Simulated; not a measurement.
The einsteinium ion Es+ inside a hard spherical wall (all orbitals vanish at R), configuration held at [Rn] 5f11 7s1 and not refilled when levels cross. All-electron calculation, scalar-relativistic Kohn-Sham, PBE, spin-polarised, spherical densities, point nucleus; open shells are filled with parallel spins first (spin-orbit coupling, left out, can overturn this in heavy ions). Program: a radial shooting solver on a logarithmic mesh with Libxc functionals. Eigenvalues in eV for spin up, with the zero of energy where the potential of the charges vanishes at infinity; a dash marks a level that is unbound or too diffuse for the functional's potential to be trusted. A positive occupied level is held by the wall or, in an anion where self-interaction has pushed it up, behind a barrier. The pressure on the wall is -dE/dV.

| R (bohr) | E (hartree) | kinetic (hartree) | e(6s) | e(6p) | e(5f) | e(7s) | e(6d, empty) | e(7p, empty) | pressure (GPa) |
|---|---|---|---|---|---|---|---|---|---|
| free | -33830.8381 | 41332.414 | -65.626 | -31.808 | -12.006 | -9.845 | -6.717 | -5.399 | 0 |
| 20 | -33830.8381 | 41332.414 | -65.626 | -31.808 | -12.006 | -9.845 | -6.717 | -5.399 | < 0.0001 |
| 12 | -33830.8381 | 41332.414 | -65.625 | -31.807 | -12.005 | -9.844 | -6.716 | -5.384 | 0.000209 |
| 10 | -33830.8379 | 41332.416 | -65.615 | -31.798 | -11.995 | -9.835 | -6.703 | -5.299 | 0.00514 |
| 8 | -33830.8358 | 41332.439 | -65.525 | -31.711 | -11.907 | -9.728 | -6.591 | -4.822 | 0.110 |
| 7 | -33830.8298 | 41332.488 | -65.365 | -31.559 | -11.749 | -9.489 | -6.382 | -4.072 | 0.486 |
| 6 | -33830.8101 | 41332.619 | -65.005 | -31.223 | -11.391 | -8.805 | -5.870 | -2.347 | 2.21 |
| 4 | -33830.4628 | 41334.455 | -61.963 | -28.443 | -8.183 | -0.200 | -0.848 | 13.427 | 81.5 |
| 3.5 | -33830.0130 | 41336.746 | -59.315 | -25.854 | -5.222 | 8.338 | 3.703 | 26.704 | 263 |
| 3 | -33828.8238 | 41342.535 | -54.022 | -20.158 | 0.881 | 26.527 | 13.115 | 52.489 | 996 |
| 2 | -33812.9212 | 41408.489 | -12.069 | 33.437 | 45.121 | 176.33 | 91.508 | 237.11 | 26400 |

Timing: 11 timed runs behind this took 0.26 to 0.35 s of wall time each (median 0.31 s), on one thread (processor not recorded).
